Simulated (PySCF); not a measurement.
Dipole moment (D) of eight silicon and germanium compounds: PBE beside PBE0, computed with PySCF for isolated molecules in the bases named; differences from unrounded values. The eight are the first of their class met in an unordered collection, after screening for sound electronic states; none was chosen by its value, except that the dipole had to exceed 0.05 D. Each molecule has one DFT geometry for both levels.

| molecule | basis | PBE0 |
|---|---|---|
| CH11N3Si2, SMILES N[Si@@H](C)[SiH](N)N | def2-TZVP | 1.51 |
| C₂H₄F₂Ge, SMILES [CH]([GeH]([F])[F])=C | def2-TZVP | 3.16 |
| CH7FOSi2, SMILES O[Si@@H](F)C[SiH3] | def2-TZVP | 0.90 |
| CH₉NSi₄, SMILES [SiH2]([Si@@H]1[SiH2]N=C1)[SiH3] | def2-TZVP | 1.71 |
| CH8FNSi2, SMILES C[Si@@H](F)N[SiH3] | def2-TZVP | 1.67 |
| dimethyl(silyl)silane (C2H10Si2), SMILES C[SiH](C)[SiH3] | def2-TZVP | 1.16 |
| C2H7FSi2, SMILES [SiH2](/C=C/[SiH3])F | def2-TZVP | 1.58 |
| methoxysilylmethanol (C₂H₈O₂Si), SMILES C([SiH2]OC)O | def2-TZVP | 1.67 |

Estimate the PBE values and say how PBE differs from PBE0 over the set. (An estimate is asked for; the answer gives what the named calculation found.)


```csv
molecule,PBE,difference
"CH11N3Si2, SMILES N[Si@@H](C)[SiH](N)N",1.57,0.06
"C₂H₄F₂Ge, SMILES [CH]([GeH]([F])[F])=C",2.99,-0.16
"CH7FOSi2, SMILES O[Si@@H](F)C[SiH3]",0.81,-0.09
"CH₉NSi₄, SMILES [SiH2]([Si@@H]1[SiH2]N=C1)[SiH3]",1.53,-0.18
"CH8FNSi2, SMILES C[Si@@H](F)N[SiH3]",1.58,-0.09
"dimethyl(silyl)silane (C2H10Si2), SMILES C[SiH](C)[SiH3]",1.19,0.04
"C2H7FSi2, SMILES [SiH2](/C=C/[SiH3])F",1.48,-0.10
"methoxysilylmethanol (C₂H₈O₂Si), SMILES C([SiH2]OC)O",1.54,-0.13
```
PBE lies below PBE0 in 6 and above it in 2 of the eight; the mean signed difference is -0.08 and the largest -0.18 D.
